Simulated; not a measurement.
Results of a calculation; reference values are marked as such.
All-electron atom: K2+ in [Ne] 3s2 3p5.

Level of theory: Dirac Kohn-Sham, PBE, spin-unpolarised, spherical densities, point nucleus; open shells are shared between the two j in proportion to 2j + 1 (a radial shooting solver on a logarithmic mesh with Libxc functionals).

Energy parts (eV):
total: -16347.455
kinetic: 16462.088
electron-nucleus: -38553.245
Hartree: 6634.585
exchange-correlation: -890.884

Orbitals (lengths in bohr, moments of r in powers of bohr; r(max) is where P^2 peaks):
orbital     occ.  eigenvalue (eV)     <r^2>   <1/r>   r(max)  small-component weight
1s1/2          2        -3545.738  0.008836   18.72  0.05301                4.60e-03
2s1/2          2        -376.6908    0.1779   3.808   0.3181                7.56e-04
2p1/2          2        -305.4065    0.1508   3.729   0.2612                7.35e-04
2p3/2          4        -302.5098    0.1528   3.693   0.2632                7.29e-04
3s1/2          2         -56.3158     1.752   1.130    1.065                1.44e-04
3p1/2    1.66667         -39.4064     2.136   1.010    1.127                1.20e-04
3p3/2    3.33333         -39.1087     2.158   1.004    1.133                1.19e-04
3d3/2          0         -15.3961     4.312  0.6977    1.336                6.14e-05
3d5/2          0         -15.3791     4.322  0.6968    1.338                6.13e-05
4s1/2          0         -13.9069     12.66  0.3957    3.032                2.88e-05

The highest occupied level is 3p3/2 at -39.109 eV. For comparison, the ionisation energy in NIST's Atomic Spectra Database is 45.803 eV (semi-empirical). In exact Kohn-Sham theory the highest level is minus the ionisation energy, but local and semilocal functionals leave it too shallow, through self-interaction and a potential that decays too fast; potentials with the right tail come closer. The density falls to 0.001 e/bohr^3 at r = 3.09 bohr.

Beside tabulated values, note that spin-unpolarised runs miss the spin-polarisation part of the exchange energy of open shells.

Cost: the calculation behind this took 0.07 s on one thread (processor not recorded).
